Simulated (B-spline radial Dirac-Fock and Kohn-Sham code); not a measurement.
Auger decay of the 4f5/2 hole in Bk³⁺

System: berkelium as Bk³⁺, configuration [Rn] 5f8, inside a Watson sphere of charge -3 and radius 1.8 Å (a model of the Madelung potential; inside it an electron's potential energy is raised by 24.0 eV).

Level of theory: one-electron (LDA, Dirac) transition rates at Dirac-Fock energies; a radial atomic solver. Kinetic energies are configuration averages from the vacuum level; the two-hole energies are estimated from single-hole states.

```
transition  kinetic energy (eV)  width (meV)  share (%)
   N6-O2O4                20.12         6.56        1.2
   N6-O2O5                29.50         14.8        2.7
   N6-O1O6                76.48         41.8        7.5
   N6-O1O7                78.14         7.47        1.3
   N6-O3O4                96.03         39.7        7.2
   N6-O2P1                101.4         6.01        1.1
   N6-O3O5                109.3         30.8        5.6
   N6-O2P2                128.0         3.49        0.6
   N6-O2P3                142.5         5.72        1.0
   N6-O2O6                154.0         40.7        7.4
   N6-O2O7                155.4         8.55        1.5
   N6-O4O4                212.2         4.84        0.9
   N6-O4O5                223.7         10.6        1.9
   N6-O3O6                231.6         63.2       11.4
   N6-O3O7                233.4         3.36        0.6
   N6-O4P2                321.2         3.43        0.6
   N6-O4O6                348.4         57.2       10.3
   N6-O4O7                349.3         7.48        1.4
   N6-O5O6                359.4         84.5       15.2
   N6-O6P1                428.7         7.49        1.4
   N6-O6P2                454.9         6.83        1.2
   N6-O6P3                469.4         9.82        1.8
   N6-O6O6                482.0         24.7        4.5
   N6-O6O7                483.6         40.6        7.3
```

The listed channels hold 96 % of the non-radiative rate. Summed by principal shells, of 0.554 eV in all: NOO 88.9 %, NOP 11.0 %.

Values without a named source are computed, but for edge energies of neutral atoms, which are taken from tables.
